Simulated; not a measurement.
A set of 12 reactions (hydrogenolysis), with CCSD(T)/CBS values in kJ/mol:

```
                                                               reaction     ΔE
                               `[F][InH][Cl]` + H₂ → `[Cl][InH2]` + H–F   41.5
                             `C[CH]([AlH2])CN` + H₂ → `CCCN` + `[AlH3]`  -39.9
                                        `C/C=C/CF` + H₂ → `C=CCF` + CH₄  -57.9
                               `O=C[SiH](O)S` + H₂ → `O[SiH2]S` + `C=O`  -28.9
           `[F][GeH]([Cl])[O][SiH3]` + H₂ → `[F][GeH2][Cl]` + `O[SiH3]`   41.9
                          `FBC[CH2][AlH2]` + H₂ → `CBF` + `[CH3][AlH2]`  -86.1
                                         `COB(S)Cl` + H₂ → `COBS` + HCl   62.9
                                  `CO[SiH2]BO` + H₂ → `B[SiH2]OC` + H₂O  128.5
                                          `CC(C)BS` + H₂ → `BS` + `CCC`  -22.5
                    `C[NH][SnH]([F])[Cl]` + H₂ → `C[NH][SnH2][F]` + HCl   77.8
                                        `NB(O)NCF` + H₂ → `NBO` + `NCF`   51.8
`CC(C)[NH][Sn]([Cl])([Cl])[Cl]` + H₂ → `[Cl][SnH]([Cl])[Cl]` + `CC(C)N`   -0.4
```

Calculated with an electronic-structure code (gas phase, PBE0-D4/def2-TZVP geometries, no zero-point term in ΔE). CCSD(T)/CBS is the MP2 limit (def2-TZVPP, def2-QZVPP) plus CCSD(T) − MP2 in def2-TZVPP, frozen cores. This one scheme is used for every species. DFT in def2-TZVPP. B3LYP here is the variant with VWN-RPA as its local correlation; programs differ in this. Elements past krypton have def2 core potentials. For Ge, In, Sn outer-core shells are correlated without core-valence functions, which leaves a few kJ/mol of doubt a bond. Scalar relativity is left out up to krypton. Each species was taken in one conformer, which may not be the lowest.

Problem. Give the mean, mean absolute and largest difference (level minus CCSD(T)/CBS, kJ/mol) for: PBE-D4, PBE0-D4, B3LYP-D4, B2PLYP, r2SCAN, PBE0, B3LYP, HF/def2-TZVPP, SCS-MP2/def2-TZVPP, CCSD/def2-TZVPP, CCSD(T)/def2-TZVPP, HF/CBS(def2), MP2/CBS(def2), CCSD/CBS(def2). (An estimate is asked.)

Solution. The calculation gave: 
| level | mean | mean absolute | largest |
| --- | --- | --- | --- |
| PBE-D4 | 2.2 | 5.6 | 12.2 |
| PBE0-D4 | -2.7 | 4.1 | -13.6 |
| B3LYP-D4 | -1.1 | 3.1 | 7.4 |
| B2PLYP | -5.6 | 6.9 | -15.7 |
| r2SCAN | 1.2 | 3.9 | -11.4 |
| PBE0 | -8.7 | 8.9 | -27.5 |
| B3LYP | -11.7 | 12.3 | -30.7 |
| HF/def2-TZVPP | -24.1 | 24.1 | -46.2 |
| SCS-MP2/def2-TZVPP | -1.7 | 2.8 | -6.6 |
| CCSD/def2-TZVPP | -7.7 | 7.7 | -13.4 |
| CCSD(T)/def2-TZVPP | -2.3 | 3.0 | -9.6 |
| HF/CBS(def2) | -23.8 | 23.8 | -46.2 |
| MP2/CBS(def2) | 6.3 | 6.3 | 11.6 |
| CCSD/CBS(def2) | -5.4 | 5.4 | -9.4 |

The largest T1 diagnostic in the set is 0.015, for `C=O` (customary mark 0.02).

CCSD(T)/CBS is a level of theory with its own doubt, and the functionals carry their triple-zeta basis error, so these figures describe this set and don't rank the functionals.

Wall times of runs on species here (2 to 16 atoms): PBE-D4/def2-TZVPP single point (36 runs), 0.1 to 3.9 s each on 2 to 4 threads, plus one NVIDIA H100 GPU for one of the runs; B3LYP-D4/def2-TZVPP single point (36 runs), 0.1 to 6.5 s each on 2 to 4 threads, plus one NVIDIA H100 GPU for one of the runs; MP2/def2-QZVPP single point (22 runs), 3.3 to 37 s each on 2 to 4 threads, plus one NVIDIA H100 GPU for one of the runs; PBE0-D4/def2-TZVP vibrational analysis (31 runs), 0.15 s to 3.7 min each on 2 to 4 threads, plus one NVIDIA H100 GPU for one of the runs. They ran on various AMD EPYC, Arm Neoverse and Intel Xeon processors (where recorded). Some hosts and some GPUs were shared, so the times are rough. The program was a development build.
